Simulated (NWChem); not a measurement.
System: AlH$_{5}$S; SMILES of its parts S.[AlH3]

```xyz
7

Al     0.0202    -1.3781     0.0000
H      0.8064    -1.5461     1.3784
H      0.8064    -1.5461    -1.3784
H     -1.5670    -1.5628     0.0000
S      0.0819     1.2263     0.0000
H     -0.8093     1.4748     0.9827
H     -0.8093     1.4748    -0.9827
```
Atoms are numbered in this order, from 1.

Computed with NWChem. Pople sets run with spherical d functions. Geometry: optimised at B3LYP/6-31G* (spherical d). Vertical excitations in the gas phase; the lowest state need not have the same character in each row.

For level Hartree-Fock/6-31+G*, TDHF:

lowest excitation, singlet (eV): 7.25
orbital gap (eV): 12.16

Estimate the same quantities for level LDA (Slater exchange, VWN5)/6-31+G*, full TDDFT.

The lowest excitation, singlet (eV) comes out as 4.89 and the orbital gap (eV) comes out as 4.86.
